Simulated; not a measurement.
Fr I, 87 electrons, occupied as [Rn] 7s1 (the NIST ground configuration).

All-electron calculation, Dirac Kohn-Sham, Slater X-alpha with alpha = 0.841, spin-unpolarised, spherical densities, finite nucleus; Fermi nuclear charge, rms radius 5.6951 fm. Program: a radial shooting solver on a logarithmic mesh with Libxc functionals.

Energy parts (hartree):
| part | energy |
|---|---|
| total | -24404.3527 |
| kinetic | 29053.0242 |
| electron-nucleus | -62211.3361 |
| Hartree | 9274.6395 |
| exchange | -520.6803 |

Orbitals (lengths in bohr, moments of r in powers of bohr; r(90%) holds 90 % of the orbital's charge):
orbital  occ.  eigenvalue (hartree)      <r>  r(90%)  small-component weight
1s1/2       2             -3721.867  0.01480  0.0273                1.12e-01
2s1/2       2             -681.7048  0.06142  0.0968                2.61e-02
2p1/2       2             -657.2251  0.05002  0.0841                2.63e-02
2p3/2       4             -549.8247  0.05957  0.0968                2.27e-02
3s1/2       2             -168.5664   0.1596   0.235                8.90e-03
3p1/2       2             -157.2443   0.1502   0.227                8.87e-03
3p3/2       4             -132.8311   0.1675   0.251                7.81e-03
3d3/2       4             -114.2125   0.1449   0.225                7.71e-03
3d5/2       6             -109.1079   0.1500   0.232                7.44e-03
4s1/2       2             -40.97724   0.3491   0.500                3.16e-03
4p1/2       2             -35.91973   0.3483   0.505                3.07e-03
4p3/2       4             -29.71831   0.3836   0.555                2.66e-03
4d3/2       4             -21.46375   0.3831   0.569                2.46e-03
4d5/2       6             -20.30433   0.3940   0.584                2.35e-03
4f5/2       6              -9.47697   0.3910   0.612                2.01e-03
4f7/2       8              -9.19004   0.3967   0.620                1.97e-03
5s1/2       2              -8.29572   0.7461    1.06                9.49e-04
5p1/2       2              -6.41856   0.7831    1.12                8.60e-04
5p3/2       4              -5.07138   0.8653    1.24                7.25e-04
5d3/2       4              -2.33906    1.004    1.48                5.38e-04
5d5/2       6              -2.14989    1.036    1.52                5.09e-04
6s1/2       2              -1.09275    1.740    2.49                2.00e-04
6p1/2       2              -0.61445    2.011    2.94                1.48e-04
6p3/2       4              -0.43550    2.299    3.38                1.13e-04
7s1/2       1              -0.08175    5.277    7.84                1.98e-05

The highest occupied level is 7s1/2 at -2.225 eV. The electron density at the nucleus is 4.082e+06 e/bohr^3. Summed over all electrons, <r^2> = 95.74 bohr^2, which gives a Langevin (diamagnetic) susceptibility term of -75.8 x 10^-6 cm^3/mol. For comparison, the ionisation energy in NIST's Atomic Spectra Database is 4.073 eV (measured). In exact Kohn-Sham theory the highest level is minus the ionisation energy, but local and semilocal functionals leave it too shallow, through self-interaction and a potential that decays too fast; potentials with the right tail come closer.

Beside tabulated values, note that spin-unpolarised runs miss the spin-polarisation part of the exchange energy of open shells.

Timing: the calculation behind this took 0.16 s (wall time) on one thread (processor not recorded).
